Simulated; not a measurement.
Values are calculated unless marked as measured or tabulated.
Minus the highest occupied eigenvalue as an estimate of the ionisation energy, Ta to Ta19+. The LB94 potential has the -1/r tail that LDA and GGA lack but no energy functional. Code: a radial shooting solver on a logarithmic mesh with Libxc functionals. Model: Dirac Kohn-Sham, LB94 model potential, spin-unpolarised, spherical densities, finite nucleus; open shells fill j = l - 1/2 first; Fermi nuclear charge, rms radius 5.3507 fm.

species,configuration,HOMO,-e(HOMO) (eV),<r> (bohr),"IE, NIST (eV)",kind
Ta,[Xe] 4f14 5d3 6s2,5d3/2,8.188,2.06,7.550,exp.
Ta+,[Xe] 4f14 5d3 6s1,5d3/2,16.110,1.97,16.2,semi-emp.
Ta2+,[Xe] 4f14 5d3,5d3/2,25.200,1.90,23,theory
Ta3+,[Xe] 4f14 5d2,5d3/2,37.151,1.78,35,theory
Ta4+,[Xe] 4f14 5d1,5d3/2,50.259,1.69,48.27,semi-emp.
Ta5+,[Xe] 4f14,4f7/2,92.784,0.631,94.01,semi-emp.
Ta6+,[Xe] 4f13,4f7/2,119.41,0.610,119,theory
Ta7+,[Kr] 4d10 4f13 5s2 5p5,4f7/2,139.93,0.606,139,theory
Ta8+,[Kr] 4d10 4f13 5s2 5p4,5p3/2,159.13,1.18,159,theory
Ta9+,[Kr] 4d10 4f13 5s2 5p3,5p3/2,178.61,1.16,180,theory
Ta10+,[Kr] 4d10 4f13 5s2 5p2,4f7/2,205.77,0.593,213,theory
Ta11+,[Kr] 4d10 4f13 5s2 5p1,4f7/2,229.95,0.588,235,theory
Ta12+,[Kr] 4d10 4f13 5s2,4f7/2,254.83,0.583,262,theory
Ta13+,[Kr] 4d10 4f12 5s2,4f7/2,288.50,0.568,304,theory
Ta14+,[Kr] 4d10 4f11 5s2,4f7/2,323.62,0.555,338,theory
Ta15+,[Kr] 4d10 4f11 5s1,4f7/2,351.57,0.550,363,theory
Ta16+,[Kr] 4d10 4f11,4f7/2,380.22,0.546,396,theory
Ta17+,[Kr] 4d10 4f10,4f7/2,418.26,0.535,439,theory
Ta18+,[Kr] 4d10 4f9,4f7/2,457.62,0.523,482,theory
Ta19+,[Kr] 4d10 4f8,4f7/2,498.25,0.513,530,theory

Reference values: NIST Atomic Spectra Database (exp. = measured, semi-emp. = semi-empirical, theory = theoretical value adopted there). Spin polarisation and multiplet splitting are left out.

Beside tabulated values, note that spin-unpolarised runs miss the spin-polarisation part of the exchange energy of open shells.

Cost: 20 timed runs behind this needed 0.09 to 2.9 s of wall time each (median 0.11 s), on one thread (processor not recorded).
